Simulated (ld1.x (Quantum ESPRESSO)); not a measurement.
# LDA (PZ) TM dataset for Po (Z = 84), scalar-relativistic all-electron reference.

* Element: polonium
* Generator: ld1.x (Quantum ESPRESSO) 7.5
* Type: norm-conserving Troullier–Martins (Kleinman–Bylander form)
* Functional: LDA (PZ)
* Relativity: scalar-relativistic
* Frozen core: [Kr] 4d10 4f14 5s2
* Valence charge: 22
* Reference configuration: 5p6 5d10 6s2 6p2 (charge +2)
* Partial waves: 6s (bound): rc 1.55 bohr; 5p (bound): rc 1.50 bohr; 5d (bound): rc 1.75 bohr
* Local potential: all-electron potential smoothed inside 1.20 bohr (lloc = -1)
* Core correction: none

Occupied shells without a wave of their own: 6p. They enter only through the test configuration that unscreens the potential.

Poles of the logarithmic derivatives, all-electron (AE) and pseudo (PS). s: poles at 2.3 (AE) and 0.8 (PS) Ry. p: poles at -9.0 (AE) and -9.0, 4.2 (PS) Ry. d: poles at -3.1 (AE) and -3.1 (PS) Ry. Test radius 1.89 bohr.

- Cutoffs needed: 70 Ry and 120 Ry (the cutoffs (Ry, on a coarse ladder) from which the occupation-weighted sum of valence levels, in a spherical-Bessel basis at the reference potential, stays within 10 and 1 mRy of its value at 400 Ry)
- Ghost test: ghost state, extra bound levels that the all-electron valence spectrum of the same l lacks: s at -261.0 eV; a true bound ghost makes a file unfit for plane-wave use (spherical-Bessel basis up to 400 Ry, 20 bohr box)
- Largest excitation error: -1792 meV (all-electron minus pseudo) for 5p6 5d10 6s2 6p0, out of 7 test configurations

The run behind this took 2.4 s of wall time on one thread (processor not recorded).
